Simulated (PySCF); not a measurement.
Compound: C2H6O2Si.
SMILES: `C=C[SiH](O)O`

Torsions of this conformer, `[CH2:1]=[CH:2][SiH:3]([OH:4])[OH:5]`: C1–C2–Si3–O4 0°, H–O4–Si3–C2 -90°, H–O5–Si3–C2 -178°.

The closed-shell ground state was solved at several levels (PySCF, density fitting, gas phase, non-relativistic). Geometry: PBE0-D3(BJ)/def2-SVP, one conformer, isolated molecule.

```tsv
level	basis functions	total energy (Eh)	HOMO (eV)	LUMO (eV)	gap (eV)	dipole (D)
mPW1PW91/pcSseg-2	271	-519.9074	-8.07	-0.64	7.43	1.76
B3LYP/def2-TZVP	197	-519.9772	-7.77	-0.77	7.00	1.72
PBE0/pcSseg-1	122	-519.4164	-8.02	-0.46	7.56	1.89
B3LYP/def2-SVPD	158	-519.6121	-7.84	-0.84	7.00	1.72
```

Estimate the row for B3LYP/cc-pVTZ, a basis of 238 functions; the other rows only guide the guess.

Total energy -519.9678 Eh, HOMO -7.74 eV, LUMO -0.68 eV, gap 7.06 eV, dipole 1.62 D.

How much does the basis alone move the frontier levels among the 3 B3LYP rows (the withheld one included)?

The HOMO by 0.10 eV and the LUMO by 0.16 eV. By rising basis size (HOMO, LUMO in eV): def2-SVPD -7.84, -0.84; def2-TZVP -7.77, -0.77; cc-pVTZ -7.74, -0.68.

How far do the dipole and the HOMO energy spread over the levels?

The dipole runs from 1.62 to 1.89 D (mean 1.74 D) and the HOMO from -8.07 to -7.74 eV.

Wall times with 11 atoms in the input: PBE0/pcSseg-1 NMR shielding, 13 s; B3LYP/def2-TZVP indirect spin-spin coupling, 17 s; B3LYP/cc-pVTZ indirect spin-spin coupling, 22 s; mPW1PW91/pcSseg-2 NMR shielding, 43 s; TDDFT B3LYP/def2-SVPD, 80 s. They ran on one thread of Arm Neoverse V2 (where recorded). Each time covers all that its run computed. Some hosts were shared with other jobs, which can slow a run.
